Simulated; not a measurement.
```yaml
crystal:
  periodic: [false, false, false]
  atoms:
    - {symbol: Fe, position_ang: [0.061225, -0.042412, 0.004349]}
    - {symbol: C, position_ang: [0.015104, -0.041933, 1.790172]}
    - {symbol: O, position_ang: [-0.037377, -0.018788, 2.984226]}
    - {symbol: C, position_ang: [0.015282, -0.017984, -1.790373]}
    - {symbol: O, position_ang: [0.024280, 0.039295, -2.932092]}
    - {symbol: C, position_ang: [1.831619, -0.013585, 0.017262]}
    - {symbol: O, position_ang: [2.918316, 0.016501, -0.025574]}
    - {symbol: C, position_ang: [-0.899678, 1.541383, 0.010842]}
    - {symbol: O, position_ang: [-1.454681, 2.497523, 0.060688]}
    - {symbol: C, position_ang: [-0.820589, -1.533073, -0.018389]}
    - {symbol: O, position_ang: [-1.448900, -2.557872, -0.026243]}
basis:
  gaussian: {orbitals: x2c-TZVPPall}
total_charge: -1
magnetization: {spin_polarized: true, initial_magnetization: 1}
hamiltonian: {xc: {name: B3LYP5}}
output: {forces: true}
```

```sh
$ dft run in.yaml --threads 4 --pin off --events-out ev --progress --plain --max-ram 8704MiB
```

It prints (some lines left out):

```
Functional definition: B3LYP5
2192 factors; their error is unknown
mean field evaluation 1: about -50048.4902 eV, gradient 5.9e1 eV
mean field evaluation 2: about -49865.7253 eV, gradient 2.4e2 eV
mean field evaluation 4: about -50040.8606 eV, gradient 9.3e1 eV
mean field evaluation 8: about -50058.6392 eV, gradient 2.2e-1 eV
mean field evaluation 16: about -50058.7448 eV, gradient 2.9e-5 eV
mean field evaluation 32: about -50058.6840 eV, gradient 2.6e-1 eV
mean field -50058.74483775 eV, -1839.6249417513 hartree, gradient 3.1e-6 eV, S^2 0.762751; 8 other end points of the search recorded, 0 dependent functions left out
reference -50058.74513925 eV, -1839.6249528314 hartree; 49, 48 occupied and 325, 326 virtual orbitals, 2192 factors
Total energy: -50058.74513925 eV, -1839.6249528314 hartree
Relativity: scalar
Atom 0 at     0.061225    -0.042412     0.004349 Å, force     0.569226     0.458795    -1.032718 eV/Å
Atom 1 at     0.015104    -0.041933     1.790172 Å, force    -0.757810     0.982578     3.518629 eV/Å
Atom 2 at    -0.037377    -0.018788     2.984226 Å, force     0.258197    -0.512395    -1.864367 eV/Å
Atom 3 at     0.015282    -0.017984    -1.790373 Å, force    -0.097884    -0.145204     0.769291 eV/Å
Atom 4 at     0.024280     0.039295    -2.932092 Å, force    -0.041935     0.159494    -1.574666 eV/Å
Atom 5 at     1.831619    -0.013585     0.017262 Å, force    -8.180914    -0.033871     0.162292 eV/Å
Atom 6 at     2.918316     0.016501    -0.025574 Å, force     8.754079     0.129340    -0.224386 eV/Å
Atom 7 at    -0.899678     1.541383     0.010842 Å, force     3.555600    -5.373174    -0.538565 eV/Å
Atom 8 at    -1.454681     2.497523     0.060688 Å, force    -3.450158     5.669788     0.601461 eV/Å
Atom 9 at    -0.820589    -1.533073    -0.018389 Å, force    -2.134089    -3.834030     0.251316 eV/Å
Atom 10 at    -1.448900    -2.557872    -0.026243 Å, force     1.525689     2.498677    -0.068285 eV/Å
Dipole moment:     0.258916     0.184847    -0.299363 e Å
```

Run time 94 s (4 threads of Intel Xeon 6975P-C on a shared host), peak host memory 3.5 GiB.

DK, ANO-RCC and x2c sets are all-electron and run with scalar relativity unless a key says otherwise. The highest occupied level of an anion often lies above zero with these methods, and sets without diffuse functions describe the outer electron poorly.

The dipole of an ion depends on the origin.
